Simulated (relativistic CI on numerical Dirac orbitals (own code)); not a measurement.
# At LVIII: sensitivity of the levels to the model

Base calculation: Dirac-Coulomb-Breit CI, separate exchange-only KLI orbitals for each configuration, model QED, unscaled Slater integrals.

Configuration list (outside the closed core [Ne]): 3s2 3p6 3d10, 3s2 3p6 3d9 4s, 3s2 3p6 3d9 4p, 3s2 3p6 3d9 4d, 3s2 3p5 3d10 4s, 3s2 3p6 3d9 4f, 3s2 3p5 3d10 4p, 3s2 3p6 3d8 4s2, 3s2 3p5 3d10 4d, 3s2 3p6 3d8 4s 4p, 3s 3p6 3d10 4s, 3s2 3p6 3d9 5s, 3s2 3p5 3d10 4f, 3s2 3p6 3d8 4p2, 3s2 3p6 3d8 4s 4d, 3s2 3p6 3d9 5p. Levels of other configurations are missing.

Variants: (1) P86 correlation estimate. Shifts of the energy above 3s2 3p6 3d10 1S_0, in eV, for the lowest level and the first level of each name with at least 55 % of one term (blank where a level changes its place among those of its configuration and J or its character, or is not in the variant):

| Level | Base | Δ(1) |
| --- | --- | --- |
| 3s2 3p6 3d10 1S_0 | 0.00 | 0.00 |
| 3s2 3p6 3d9 4s 3D_3 | 2233.64 | +1.80 |
| 3s2 3p6 3d9 4s 1D_2 | 2235.99 | +1.80 |
| 3s2 3p6 3d9 4s 3D_1 | 2363.54 | +1.80 |
| 3s2 3p6 3d9 4s 3D_2 | 2364.96 | +1.80 |
| 3s2 3p6 3d9 4p 3F°_2 | 2488.07 | +1.88 |
| 3s2 3p6 3d9 4p 3F°_4 | 2572.68 | +1.88 |
| 3s2 3p6 3d9 4p 1P°_1 | 2576.40 | +1.88 |
| 3s2 3p6 3d9 4p 3D°_3 | 2579.04 | +1.88 |
| 3s2 3p6 3d9 4p 3P°_0 | 2698.82 | +1.88 |
| 3s2 3p6 3d9 4d 1P_1 | 2798.47 | +1.96 |
| 3s2 3p6 3d9 4d 3G_5 | 2800.50 | +1.96 |
| 3s2 3p6 3d9 4d 3D_3 | 2805.57 | +1.96 |
| 3s2 3p6 3d9 4d 3F_4 | 2807.88 | +1.96 |
| 3s2 3p5 3d10 4s 3P°_2 | 2831.55 | +2.12 |
| 3s2 3p6 3d9 4d 3P_0 | 2832.29 | +1.96 |
| 3s2 3p5 3d10 4s 1P°_1 | 2835.66 | +2.12 |
| 3s2 3p6 3d9 4d 3G_3 | 2886.02 | +1.96 |
| 3s2 3p6 3d9 4d 3F_2 | 2893.20 | +1.96 |
| 3s2 3p6 3d9 4d 1S_0 | 2936.54 | +1.97 |
| 3s2 3p6 3d9 4f 3P°_0 | 2984.21 | +1.28 |
| 3s2 3p6 3d9 4f 3P°_1 | 2988.37 | +1.28 |

At this charge energies of transitions that change n are usually good to better than 1 %, and those within a shell (Δn = 0) to a few per cent.

Ionisation energy from the two ground configurations alone: base 5975.83 eV; P86 correlation estimate 5978.15 eV. The NIST ASD value (theoretical) is 5976 eV.

LS names give the leading component of a level, which can be under half, so a name can repeat, a term be missing and a line seem to break the LS rules.

Run times: two timed runs behind this took 1 s of wall time each, on one thread (processor not recorded).
